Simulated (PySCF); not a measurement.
Ionisation energy of Ac⁷⁵⁺ by level of theory

Ac⁷⁵⁺ [Ne] 3s2 3p2 (3P) → Ac⁷⁶⁺ [Ne] 3s2 3p1 (2P), as a difference of total energies. All numbers are calculated (PySCF 2.14, the spin-free X2C one-electron Hamiltonian (Gaussian nucleus), in an uncontracted even-tempered set (17 s from 25 bohr⁻², ratio 2.5; 12 p from 33 bohr⁻², ratio 2.5; 4 d from 120 bohr⁻², ratio 2.7; 4 f from 190 bohr⁻², ratio 2.7)). Correlated levels: outer shells: 1s2 frozen; virtual orbitals above 40 to 60 times the deepest correlated orbital energy dropped. The calculations carry no spin-orbit coupling.

| method | ionisation energy (eV) |
| --- | --- |
| UHF | 9886.8 |
| MP2 (outer shells) | 9887.7 |
| SCS-MP2 (outer shells) | 9887.5 |
| CCSD (outer shells) | 9887.7 |
| CCSD(T) (outer shells) | 9887.7 |

Spin-orbit coupling is strong in these open shells (close to jj coupling). The scalar numbers leave it out and a first-order estimate fails, so it can dominate the gap to the real levels.

Breit and QED terms and the two-electron picture change are absent.

For comparison: 10480 ± 100 eV (theoretical estimate listed by NIST; NIST Atomic Spectra Database, ionization energies).
